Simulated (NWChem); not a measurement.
System: C₂H₄O₃Si; SMILES O=CC1O[SiH2]O1

```xyz
10

O      0.0284     2.7421     0.0000
C      0.4185     1.6004     0.0000
C     -0.5158     0.3932     0.0000
O     -0.2089    -0.4690    -1.1119
Si     0.2012    -1.6764     0.0000
O     -0.2089    -0.4690     1.1119
H      1.4980     1.3326     0.0000
H     -1.5648     0.7066     0.0000
H     -0.6751    -2.8732     0.0000
H      1.6253    -2.0913     0.0000
```
Atoms are numbered in this order, from 1.

Program: NWChem. Medium grid unless said otherwise, to which SCAN and Minnesota functionals are sensitive. Geometry: optimised at B3LYP/6-31G* (spherical d). Total energies of different functionals are on different scales.

| level | energy (Ha) | highest occupied level (eV) | orbital gap (eV) | dipole (D) |
|---|---|---|---|---|
| PBE/def2-SVP | -592.9913 | -5.92 | 3.24 | 2.84 |
| B3LYP/def2-SVP | -593.4892 | -7.30 | 5.51 | 3.03 |
| Hartree-Fock/def2-SVP | -591.2764 | -11.65 | 14.08 | 3.67 |
| M06-2X/def2-SVP | -593.3363 | -9.11 | 8.61 | 3.13 |
| TPSSh/def2-SVP | -593.4984 | -6.72 | 4.64 | 2.95 |
| BLYP/def2-SVP | -593.4010 | -5.81 | 3.32 | 2.82 |
